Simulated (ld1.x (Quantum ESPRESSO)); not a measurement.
## Configuration tests for No (Z = 102) (PAW)

nobelium, PAW, made with ld1.x (Quantum ESPRESSO) 7.5 (Wu–Cohen, fully relativistic). Core [Xe] 4f14 5d10, reference 5f14 6s2 6p6 6d0 7s1.5 7p0 (charge +0.5). Waves: 6s (bound): rcut 1.55, rcutus 1.60 bohr; 7s (bound): rcut 1.55, rcutus 1.60 bohr; 6p (bound): rcut 2.05, rcutus 2.40 bohr; 7p (bound, empty): rcut 2.05, rcutus 2.40 bohr; 6d (bound, empty): rcut 2.35, rcutus 3.05 bohr; 6d channel at 4 Ry: rcut 2.35, rcutus 3.05 bohr; 5f (bound): rcut 0.85, rcutus 1.05 bohr; 5f channel at 1.7 Ry: rcut 0.85, rcutus 1.05 bohr. Local part: all-electron potential smoothed inside 2.30 bohr (lloc = -2). Core correction: a·sin(br)/r model core, default radius (core density twice the valence density). Augmentation charge: PSQ, radius 0.65 bohr.

Open shells are filled in proportion to 2j + 1 (rel_dist='average').

Energies are relative to the spin-unpolarised reference configuration 5f14 6s2 6p6 6d0 7s1.5 7p0; without spin polarisation the order of configurations can differ from experiment. Not all tests gave a result: test run stopped at test 7 of 7 (negative rho).

```tsv
valence configuration	charge	ΔE all-electron (eV)	error AE − PS (meV)
5f14 6s2 6p6 6d0 7s2 7p0	0	-2.758	-0.1
5f14 6s2 6p6 6d0 7s1 7p0	+1	4.152	0.0
5f14 6s2 6p6 6d0 7s0 7p0	+2	16.975	-0.4
5f14 6s2 6p6 6d0.5 7s1.5 7p0	0	-0.823	0.0
5f14 6s2 6p5 6d0 7s2 7p0	+1	30.230	+0.2
5f14 6s1 6p6 6d0 7s2 7p0	+1	66.960	-0.1
```

The ghost test of this file was not conclusive.

Run time: the run behind this took 5.4 s on one thread (processor not recorded).
